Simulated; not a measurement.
The gradient vanishes at this geometry of InF3.

```xyz
4

In    -0.0003     0.0001     0.0007
F     -1.6213    -1.0247     0.0556
F     -0.0116     1.7755    -0.7265
F      1.6332    -0.7511     0.6703
```
Charge 0, spin multiplicity 1.

A frequency calculation with PBE0/def2-TZVP with def2 ECPs, restricted follows. What does it show?

Minimum. Modes (cm⁻¹): 122, 122, 144, 603, 637, 637.
